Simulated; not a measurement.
Nudged elastic band run: H$_{8}$O$_{5}$W

The input (input.yaml):

```yaml
crystal:
  periodic: [false, false, false]
  atoms:
    - { symbol: W, position_ang: [-0.403938, -0.441694, -0.154688] }
    - { symbol: O, position_ang: [0.00517, -0.448109, 1.755336] }
    - { symbol: H, position_ang: [-0.038362, 0.339724, 2.270812] }
    - { symbol: O, position_ang: [1.377318, 0.18584, -0.444001] }
    - { symbol: H, position_ang: [1.969206, 0.278919, 0.288066] }
    - { symbol: H, position_ang: [-0.761325, 1.124214, 0.387256] }
    - { symbol: O, position_ang: [-2.263472, -0.544002, -0.201605] }
    - { symbol: H, position_ang: [-2.980151, 0.018053, -0.449145] }
    - { symbol: O, position_ang: [-0.166816, -2.276141, 0.160569] }
    - { symbol: H, position_ang: [-0.102878, -2.701898, 1.00484] }
    - { symbol: O, position_ang: [-0.463138, -0.082808, -2.005324] }
    - { symbol: H, position_ang: [0.282282, 0.248773, -2.486677] }
    - { symbol: H, position_ang: [2.92694, 2.110534, 2.064064] }
    - { symbol: H, position_ang: [2.957667, 1.560498, 2.568799] }
basis:
  gaussian: { orbitals: def2-SVP }
hamiltonian:
  xc: hf
neb:
  order_check: false
  images: 5
  f_tol: 0.03
  max_iterations: 60
  final_atoms:
    - { symbol: W, position_ang: [0.10779061, -0.13179401, -0.0238311] }
    - { symbol: O, position_ang: [0.42880185, -0.30461922, 2.33889972] }
    - { symbol: H, position_ang: [-0.24051556, 0.13164205, 2.84986661] }
    - { symbol: O, position_ang: [2.00130171, 0.1567381, 0.15029664] }
    - { symbol: H, position_ang: [2.61560494, -0.31989336, -0.39103906] }
    - { symbol: H, position_ang: [0.15772373, 1.90878071, -0.46063698] }
    - { symbol: O, position_ang: [-1.63385765, 0.35268598, 0.62705208] }
    - { symbol: H, position_ang: [-2.41242139, -0.06647323, 0.28592718] }
    - { symbol: O, position_ang: [0.00171618, -2.05814105, 0.03248052] }
    - { symbol: H, position_ang: [0.08822286, -2.45791714, 0.8863558] }
    - { symbol: O, position_ang: [-0.14192833, -0.26399363, -1.95009526] }
    - { symbol: H, position_ang: [-0.16851889, 0.50276554, -2.49917043] }
    - { symbol: H, position_ang: [0.25695387, 1.89918004, 0.30459367] }
    - { symbol: H, position_ang: [1.27762907, 0.02294223, 2.60760261] }
  initial_path:
    images:
      - { positions_ang: [[-0.403938, -0.441694, -0.154688], [0.00517, -0.448109, 1.755336], [-0.038362, 0.339724, 2.270812], [1.377318, 0.18584, -0.444001], [1.969206, 0.278919, 0.288066], [-0.761325, 1.124214, 0.387256], [-2.263472, -0.544002, -0.201605], [-2.980151, 0.018053, -0.449145], [-0.166816, -2.276141, 0.160569], [-0.102878, -2.701898, 1.00484], [-0.463138, -0.082808, -2.005324], [0.282282, 0.248773, -2.486677], [2.92694, 2.110534, 2.064064], [2.957667, 1.560498, 2.568799]] }
      - { positions_ang: [[-0.27005592, -0.29494202, -0.10280907], [0.00776765, -0.29624421, 1.93385087], [-0.32359885, 0.13541035, 2.39225028], [1.56410023, 0.12385346, -0.29999388], [2.0712365, -0.13134062, 0.18197044], [-0.50871844, 1.3223255, 0.25625548], [-2.15639742, -0.36358683, -0.12977759], [-2.74442239, -0.02983376, 0.02066573], [-0.11151834, -2.16456829, 0.10987914], [0.06032035, -2.55955261, 0.96307414], [-0.31383033, -0.05820454, -1.98321381], [0.35811084, 0.42666243, -2.4186796], [2.39410869, 1.86863449, 1.58394294], [2.31140041, 1.39328966, 2.25088692]] }
      - { positions_ang: [[-0.13617385, -0.14819004, -0.05093013], [0.01036529, -0.14437942, 2.11236574], [-0.60883569, -0.0689033, 2.51368856], [1.75088247, 0.06186691, -0.15598676], [2.17326701, -0.54160024, 0.07587489], [-0.25611188, 1.52043699, 0.12525495], [-2.04932283, -0.18317165, -0.05795017], [-2.50869378, -0.07772052, 0.49047646], [-0.05622068, -2.05299559, 0.05918928], [0.2235187, -2.41720722, 0.92130829], [-0.16452265, -0.03360109, -1.96110362], [0.43393969, 0.60455186, -2.3506822], [1.86127739, 1.62673499, 1.10382189], [1.66513383, 1.22608131, 1.93297485]] }
      - { positions_ang: [[-0.00229177, -0.00143806, 0.0009488], [0.01296294, 0.00748536, 2.2908806], [-0.89407254, -0.27321696, 2.63512683], [1.9376647, -0.00011963, -0.01197964], [2.27529751, -0.95185986, -0.03022067], [-0.00350531, 1.71854849, -0.00574557], [-1.94224825, -0.00275648, 0.01387724], [-2.27296517, -0.12560728, 0.96028719], [-0.00092301, -1.94142288, 0.00849942], [0.38671704, -2.27486182, 0.87954243], [-0.01521498, -0.00899763, -1.93899343], [0.50976853, 0.78244129, -2.2826848], [1.32844608, 1.38483548, 0.62370083], [1.01886724, 1.05887297, 1.61506277]] }
      - { positions_ang: [[0.03440235, -0.04489004, -0.00731117], [0.15157591, -0.0965495, 2.30688698], [-0.67622022, -0.13826395, 2.70670676], [1.95887703, 0.05216628, 0.04211246], [2.38873332, -0.74120436, -0.15049347], [0.0502377, 1.78195923, -0.15737604], [-1.83945138, 0.11572434, 0.21826885], [-2.31945057, -0.10589593, 0.73550052], [-4.328e-05, -1.98032894, 0.01649312], [0.28721898, -2.33588026, 0.88181355], [-0.05745276, -0.0939963, -1.94269404], [0.28367272, 0.68921604, -2.35484668], [0.97128201, 1.55628367, 0.51733178], [1.10512118, 0.71356272, 1.94590938]] }
      - { positions_ang: [[0.07109648, -0.08834202, -0.01557113], [0.29018888, -0.20058436, 2.32289335], [-0.45836789, -0.00331095, 2.77828668], [1.98008937, 0.10445219, 0.09620455], [2.50216913, -0.53054886, -0.27076626], [0.10398072, 1.84536997, -0.30900651], [-1.73665452, 0.23420516, 0.42266047], [-2.36593598, -0.08618458, 0.51071385], [0.00083645, -2.019235, 0.02448682], [0.18772092, -2.3968987, 0.88408468], [-0.09969055, -0.17899496, -1.94639465], [0.05757692, 0.59599079, -2.42700855], [0.61411794, 1.72773185, 0.41096272], [1.19137512, 0.36825247, 2.27675599]] }
      - { positions_ang: [[0.10779061, -0.13179401, -0.0238311], [0.42880185, -0.30461922, 2.33889972], [-0.24051556, 0.13164205, 2.84986661], [2.00130171, 0.1567381, 0.15029664], [2.61560494, -0.31989336, -0.39103906], [0.15772373, 1.90878071, -0.46063698], [-1.63385765, 0.35268598, 0.62705208], [-2.41242139, -0.06647323, 0.28592718], [0.00171618, -2.05814105, 0.03248052], [0.08822286, -2.45791714, 0.8863558], [-0.14192833, -0.26399363, -1.95009526], [-0.16851889, 0.50276554, -2.49917043], [0.25695387, 1.89918004, 0.30459367], [1.27762907, 0.02294223, 2.60760261]] }
```

Command:

```bash
$ dft run input.yaml --threads 4 --pin off --max-ram 5120MiB --backend cpu --events-out ev --progress --plain --runs-dir out
```

Output, in part (warnings, iteration lines):

```
NEB end point (image 0): max|allowed force component| = 2.063e-2 eV/Å (the criterion of neb.relax_end_points is 1.000e-2)
NEB end point (image 6): max|allowed force component| = 1.874e-2 eV/Å (the criterion of neb.relax_end_points is 1.000e-2)
NEB iter   1: max|band force component| = 3.592e1 eV/Å  barrier→ = 9.5133 eV  barrier← = 9.9675 eV  Δτ_max = 0.2000 Å  (508 SCF iters)
NEB iter   2: max|band force component| = 3.556e0 eV/Å  barrier→ = 3.7312 eV  barrier← = 4.1853 eV  Δτ_max = 0.2000 Å  (262 SCF iters)
NEB iter   3: max|band force component| = 3.918e0 eV/Å  barrier→ = 3.4377 eV  barrier← = 3.8919 eV  Δτ_max = 0.1006 Å  (265 SCF iters)
NEB iter   4: max|band force component| = 1.708e0 eV/Å  barrier→ = 2.7751 eV  barrier← = 3.2292 eV  Δτ_max = 0.1998 Å  (243 SCF iters)
NEB iter   5: max|band force component| = 3.876e0 eV/Å  barrier→ = 2.4281 eV  barrier← = 2.8822 eV  Δτ_max = 0.1018 Å  (249 SCF iters)
NEB iter   6: max|band force component| = 2.935e0 eV/Å  barrier→ = 2.1363 eV  barrier← = 2.5904 eV  Δτ_max = 0.1043 Å  (241 SCF iters)
NEB iter   7: max|band force component| = 1.013e0 eV/Å  barrier→ = 1.7759 eV  barrier← = 2.2300 eV  Δτ_max = 0.2000 Å  (240 SCF iters)
NEB iter   8: max|band force component| = 8.753e-1 eV/Å  barrier→ = 1.8540 eV  barrier← = 2.3081 eV  Δτ_max = 0.2000 Å  (254 SCF iters)
NEB iter   9: max|band force component| = 1.005e0 eV/Å  barrier→ = 2.1125 eV  barrier← = 2.5667 eV  Δτ_max = 0.1010 Å  (256 SCF iters)
NEB iter  10: max|band force component| = 1.039e0 eV/Å  barrier→ = 2.0894 eV  barrier← = 2.5435 eV  Δτ_max = 0.0504 Å  (254 SCF iters)
NEB iter  11: max|band force component| = 6.154e-1 eV/Å  barrier→ = 2.0038 eV  barrier← = 2.4579 eV  Δτ_max = 0.0509 Å  (257 SCF iters)
NEB iter  12: max|band force component| = 7.644e-1 eV/Å  barrier→ = 1.8808 eV  barrier← = 2.3349 eV  CI = image 3  Δτ_max = 0.0500 Å  (249 SCF iters)
NEB iter  13: max|band force component| = 7.345e-1 eV/Å  barrier→ = 1.8265 eV  barrier← = 2.2806 eV  CI = image 3  Δτ_max = 0.0501 Å  (261 SCF iters)
NEB iter  14: max|band force component| = 6.902e-1 eV/Å  barrier→ = 1.7658 eV  barrier← = 2.2199 eV  CI = image 3  Δτ_max = 0.1003 Å  (256 SCF iters)
NEB iter  15: max|band force component| = 8.423e-1 eV/Å  barrier→ = 1.5945 eV  barrier← = 2.0487 eV  CI = image 3  Δτ_max = 0.2000 Å  (254 SCF iters)
NEB iter  16: max|band force component| = 7.345e-1 eV/Å  barrier→ = 1.2652 eV  barrier← = 1.7194 eV  CI = image 3  Δτ_max = 0.1985 Å  (255 SCF iters)
NEB iter  17: max|band force component| = 1.613e0 eV/Å  barrier→ = 1.2900 eV  barrier← = 1.7442 eV  CI = image 4  Δτ_max = 0.1890 Å  (255 SCF iters)
NEB iter  18: max|band force component| = 1.570e0 eV/Å  barrier→ = 1.1981 eV  barrier← = 1.6523 eV  CI = image 3  Δτ_max = 0.2000 Å  (252 SCF iters)
NEB iter  19: max|band force component| = 1.560e0 eV/Å  barrier→ = 1.1054 eV  barrier← = 1.5596 eV  CI = image 3  Δτ_max = 0.2000 Å  (253 SCF iters)
NEB iter  20: max|band force component| = 1.808e0 eV/Å  barrier→ = 1.0743 eV  barrier← = 1.5284 eV  CI = image 4  Δτ_max = 0.2000 Å  (257 SCF iters)
NEB iter  21: max|band force component| = 2.018e0 eV/Å  barrier→ = 1.2502 eV  barrier← = 1.7043 eV  CI = image 4  Δτ_max = 0.2000 Å  (256 SCF iters)
NEB iter  22: max|band force component| = 2.641e0 eV/Å  barrier→ = 1.5427 eV  barrier← = 1.9969 eV  CI = image 4  Δτ_max = 0.2000 Å  (256 SCF iters)
NEB iter  23: max|band force component| = 3.634e0 eV/Å  barrier→ = 2.0402 eV  barrier← = 2.4943 eV  CI = image 4  Δτ_max = 0.1996 Å  (256 SCF iters)
NEB iter  24: max|band force component| = 2.660e0 eV/Å  barrier→ = 2.2695 eV  barrier← = 2.7236 eV  CI = image 4  Δτ_max = 0.2000 Å  (252 SCF iters)
NEB iter  25: max|band force component| = 3.113e0 eV/Å  barrier→ = 2.6682 eV  barrier← = 3.1223 eV  CI = image 4  Δτ_max = 0.1014 Å  (259 SCF iters)
NEB iter  26: max|band force component| = 2.964e0 eV/Å  barrier→ = 2.7595 eV  barrier← = 3.2136 eV  CI = image 4  Δτ_max = 0.2000 Å  (252 SCF iters)
NEB iter  27: max|band force component| = 2.212e0 eV/Å  barrier→ = 2.9792 eV  barrier← = 3.4334 eV  CI = image 4  Δτ_max = 0.2000 Å  (238 SCF iters)
NEB iter  28: max|band force component| = 3.393e0 eV/Å  barrier→ = 3.2708 eV  barrier← = 3.7249 eV  CI = image 4  Δτ_max = 0.2000 Å  (231 SCF iters)
NEB iter  29: max|band force component| = 2.722e0 eV/Å  barrier→ = 3.3178 eV  barrier← = 3.7719 eV  CI = image 4  Δτ_max = 0.1972 Å  (235 SCF iters)
NEB iter  30: max|band force component| = 3.408e0 eV/Å  barrier→ = 2.8778 eV  barrier← = 3.3319 eV  CI = image 4  Δτ_max = 0.1001 Å  (236 SCF iters)
NEB iter  31: max|band force component| = 1.520e0 eV/Å  barrier→ = 2.6980 eV  barrier← = 3.1521 eV  CI = image 4  Δτ_max = 0.1898 Å  (231 SCF iters)
NEB iter  32: max|band force component| = 1.029e0 eV/Å  barrier→ = 2.5189 eV  barrier← = 2.9730 eV  CI = image 4  Δτ_max = 0.2000 Å  (233 SCF iters)
NEB iter  33: max|band force component| = 7.550e-1 eV/Å  barrier→ = 2.4964 eV  barrier← = 2.9506 eV  CI = image 4  Δτ_max = 0.1690 Å  (231 SCF iters)
NEB iter  34: max|band force component| = 4.974e-1 eV/Å  barrier→ = 2.4943 eV  barrier← = 2.9485 eV  CI = image 4  Δτ_max = 0.2000 Å  (233 SCF iters)
NEB iter  35: max|band force component| = 1.431e0 eV/Å  barrier→ = 2.3547 eV  barrier← = 2.8088 eV  CI = image 4  Δτ_max = 0.1018 Å  (241 SCF iters)
NEB iter  36: max|band force component| = 1.041e0 eV/Å  barrier→ = 2.4206 eV  barrier← = 2.8747 eV  CI = image 4  Δτ_max = 0.1010 Å  (235 SCF iters)
NEB iter  37: max|band force component| = 6.150e-1 eV/Å  barrier→ = 2.4127 eV  barrier← = 2.8669 eV  CI = image 4  Δτ_max = 0.1003 Å  (233 SCF iters)
NEB iter  38: max|band force component| = 3.283e-1 eV/Å  barrier→ = 2.3773 eV  barrier← = 2.8314 eV  CI = image 4  Δτ_max = 0.0967 Å  (234 SCF iters)
NEB iter  39: max|band force component| = 3.398e-1 eV/Å  barrier→ = 2.3624 eV  barrier← = 2.8165 eV  CI = image 4  Δτ_max = 0.1011 Å  (232 SCF iters)
NEB iter  40: max|band force component| = 5.271e-1 eV/Å  barrier→ = 2.3322 eV  barrier← = 2.7863 eV  CI = image 4  Δτ_max = 0.0503 Å  (236 SCF iters)
NEB iter  41: max|band force component| = 3.423e-1 eV/Å  barrier→ = 2.3131 eV  barrier← = 2.7672 eV  CI = image 4  Δτ_max = 0.0997 Å  (237 SCF iters)
NEB iter  42: max|band force component| = 6.532e-1 eV/Å  barrier→ = 2.2539 eV  barrier← = 2.7080 eV  CI = image 4  Δτ_max = 0.1965 Å  (232 SCF iters)
NEB iter  43: max|band force component| = 1.188e0 eV/Å  barrier→ = 2.0910 eV  barrier← = 2.5452 eV  CI = image 4  Δτ_max = 0.1980 Å  (232 SCF iters)
NEB iter  44: max|band force component| = 1.392e0 eV/Å  barrier→ = 2.0485 eV  barrier← = 2.5027 eV  CI = image 4  Δτ_max = 0.1985 Å  (229 SCF iters)
NEB iter  45: max|band force component| = 1.777e0 eV/Å  barrier→ = 2.0505 eV  barrier← = 2.5046 eV  CI = image 4  Δτ_max = 0.1422 Å  (229 SCF iters)
NEB iter  46: max|band force component| = 2.546e0 eV/Å  barrier→ = 1.9576 eV  barrier← = 2.4117 eV  CI = image 4  Δτ_max = 0.1937 Å  (233 SCF iters)
NEB iter  47: max|band force component| = 3.389e0 eV/Å  barrier→ = 1.8903 eV  barrier← = 2.3444 eV  CI = image 4  Δτ_max = 0.2000 Å  (234 SCF iters)
NEB iter  48: max|band force component| = 3.007e0 eV/Å  barrier→ = 1.8174 eV  barrier← = 2.2715 eV  CI = image 4  Δτ_max = 0.1784 Å  (231 SCF iters)
NEB iter  49: max|band force component| = 3.802e0 eV/Å  barrier→ = 1.5683 eV  barrier← = 2.0225 eV  CI = image 4  Δτ_max = 0.1955 Å  (227 SCF iters)
NEB iter  50: max|band force component| = 3.381e0 eV/Å  barrier→ = 1.3953 eV  barrier← = 1.8495 eV  CI = image 4  Δτ_max = 0.1977 Å  (231 SCF iters)
NEB iter  51: max|band force component| = 2.568e0 eV/Å  barrier→ = 1.1166 eV  barrier← = 1.5707 eV  CI = image 4  Δτ_max = 0.1970 Å  (239 SCF iters)
NEB iter  52: max|band force component| = 3.147e0 eV/Å  barrier→ = 1.1399 eV  barrier← = 1.5940 eV  CI = image 4  Δτ_max = 0.1573 Å  (233 SCF iters)
NEB iter  53: max|band force component| = 3.724e0 eV/Å  barrier→ = 1.5410 eV  barrier← = 1.9951 eV  CI = image 4  Δτ_max = 0.0786 Å  (240 SCF iters)
NEB iter  54: max|band force component| = 3.415e0 eV/Å  barrier→ = 1.3426 eV  barrier← = 1.7967 eV  CI = image 4  Δτ_max = 0.1562 Å  (237 SCF iters)
NEB iter  55: max|band force component| = 2.581e0 eV/Å  barrier→ = 1.0758 eV  barrier← = 1.5299 eV  CI = image 4  Δτ_max = 0.1994 Å  (236 SCF iters)
NEB iter  56: max|band force component| = 6.485e0 eV/Å  barrier→ = 1.1684 eV  barrier← = 1.6226 eV  CI = image 3  Δτ_max = 0.1981 Å  (230 SCF iters)
NEB iter  57: max|band force component| = 4.109e0 eV/Å  barrier→ = 1.0640 eV  barrier← = 1.5182 eV  CI = image 3  Δτ_max = 0.2000 Å  (235 SCF iters)
NEB iter  58: max|band force component| = 1.919e0 eV/Å  barrier→ = 1.1112 eV  barrier← = 1.5653 eV  CI = image 4  Δτ_max = 0.2000 Å  (241 SCF iters)
NEB iter  59: max|band force component| = 3.971e0 eV/Å  barrier→ = 1.5382 eV  barrier← = 1.9924 eV  CI = image 3  Δτ_max = 0.1990 Å  (240 SCF iters)
NEB iter  60: max|band force component| = 2.781e0 eV/Å  barrier→ = 1.4038 eV  barrier← = 1.8580 eV  CI = image 4  Δτ_max = 0.2000 Å  (240 SCF iters)
Error: NEB band did not converge after 60 iterations: max|band force component| = 2.78e0 eV/Å (threshold 3.0e-2); raise `neb.max_iterations` in a new run, which can start from the last band evaluated (`neb.initial_path`, with `crystal.atoms` and `neb.final_atoms` set to its first and last images), …
```

It did not converge within its limit. The band didn't meet its force threshold, so its energies are provisional: the largest band force was still 2.78 eV/Å, and over the last iterations the top moved between 1.11 and 1.54 eV. Neighbouring images lie up to 4.1 Å apart, so the band is torn or far too coarse. The orbitals stay closed-shell, which can raise the energy where a bond breaks towards radicals; this wasn't checked here.

Final band (atoms are numbered from 1 in the order of the input):

```csv
image,path coordinate (Å),energy (eV),H13–H14 (Å),W1–H13 (Å),O2–H14 (Å)
0,0.00,0.00,0.75,4.75,3.66
1,1.95,0.10,0.75,4.23,2.67
2,3.91,0.47,0.74,3.67,2.50
3,5.86,1.35,0.80,2.95,1.75
4,8.86,1.40,2.74,1.65,0.94
5,13.00,-0.45,3.21,4.35,0.95
6,17.14,-0.45,3.14,2.06,0.95
```

Run time: 7.3 min on 4 threads of Arm Neoverse V2, with other jobs on the host, peak memory 0.4 GiB.
